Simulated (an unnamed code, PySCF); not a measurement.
C2H7N2, SMILES [NH]CCN, multiplicity 2. Atoms are numbered in the order given.

```xyz
11

N      1.9185    -0.0402    -0.4496
C      0.7285    -0.1575     0.3285
C     -0.5733     0.2291    -0.3686
N     -1.7011     0.0298     0.5169
H      1.6766    -0.3377    -1.4075
H      0.8448     0.4226     1.2633
H      0.6251    -1.2153     0.6586
H     -0.7007    -0.4248    -1.2498
H     -0.4657     1.2629    -0.7632
H     -1.6645     0.6942     1.2885
H     -2.5758     0.2103     0.0302
```
Charge 0, spin multiplicity 2.

Coordinates come from a PBE0-D3(BJ)/def2-SVP optimisation. The isomer is the one that the SMILES or the coordinates give; other isomers of the formula were not compared. One conformer was computed; it need not be the lowest.

Two levels are set side by side: PBE-D3(BJ)/def2-SVP (unnamed code) and PBE0-D3(BJ)/def2-SVP (unnamed code). Each level has its own optimised geometry; the coordinates shown are those of the second. Frequencies come from the Hessian of PySCF at each geometry. Differences are taken from unrounded values.

```json
[
 {"quantity": "mean bond length (Å)", "PBE0-D3(BJ)": "1.190", "PBE-D3(BJ)": "1.201", "PBE-D3(BJ) minus PBE0-D3(BJ)": "0.010"},
 {"quantity": "bond N1–C2 (Å)", "PBE0-D3(BJ)": "1.427", "PBE-D3(BJ)": "1.431", "PBE-D3(BJ) minus PBE0-D3(BJ)": "0.005"},
 {"quantity": "bond C2–C3 (Å)", "PBE0-D3(BJ)": "1.526", "PBE-D3(BJ)": "1.537", "PBE-D3(BJ) minus PBE0-D3(BJ)": "0.011"},
 {"quantity": "bond C3–N4 (Å)", "PBE0-D3(BJ)": "1.448", "PBE-D3(BJ)": "1.460", "PBE-D3(BJ) minus PBE0-D3(BJ)": "0.012"},
 {"quantity": "bond N1–H5 (Å)", "PBE0-D3(BJ)": "1.032", "PBE-D3(BJ)": "1.044", "PBE-D3(BJ) minus PBE0-D3(BJ)": "0.012"},
 {"quantity": "bond C2–H6 (Å)", "PBE0-D3(BJ)": "1.106", "PBE-D3(BJ)": "1.117", "PBE-D3(BJ) minus PBE0-D3(BJ)": "0.011"},
 {"quantity": "bond C2–H7 (Å)", "PBE0-D3(BJ)": "1.113", "PBE-D3(BJ)": "1.125", "PBE-D3(BJ) minus PBE0-D3(BJ)": "0.012"},
 {"quantity": "bond C3–H8 (Å)", "PBE0-D3(BJ)": "1.105", "PBE-D3(BJ)": "1.113", "PBE-D3(BJ) minus PBE0-D3(BJ)": "0.009"},
 {"quantity": "bond C3–H9 (Å)", "PBE0-D3(BJ)": "1.112", "PBE-D3(BJ)": "1.122", "PBE-D3(BJ) minus PBE0-D3(BJ)": "0.010"},
 {"quantity": "bond N4–H10 (Å)", "PBE0-D3(BJ)": "1.019", "PBE-D3(BJ)": "1.029", "PBE-D3(BJ) minus PBE0-D3(BJ)": "0.010"},
 {"quantity": "bond N4–H11 (Å)", "PBE0-D3(BJ)": "1.017", "PBE-D3(BJ)": "1.028", "PBE-D3(BJ) minus PBE0-D3(BJ)": "0.010"},
 {"quantity": "highest harmonic wavenumber (cm⁻¹)", "PBE0-D3(BJ)": "3625", "PBE-D3(BJ)": "3483", "PBE-D3(BJ) minus PBE0-D3(BJ)": "-142"},
 {"quantity": "mean harmonic wavenumber (cm⁻¹)", "PBE0-D3(BJ)": "1562", "PBE-D3(BJ)": "1502", "PBE-D3(BJ) minus PBE0-D3(BJ)": "-61"},
 {"quantity": "zero-point energy (kcal/mol)", "PBE0-D3(BJ)": "60.31", "PBE-D3(BJ)": "57.97", "PBE-D3(BJ) minus PBE0-D3(BJ)": "-2.34"}
]
```

Exact exchange shortens and stiffens bonds; PBE has none. Differences between two approximate levels are no errors against the true value.
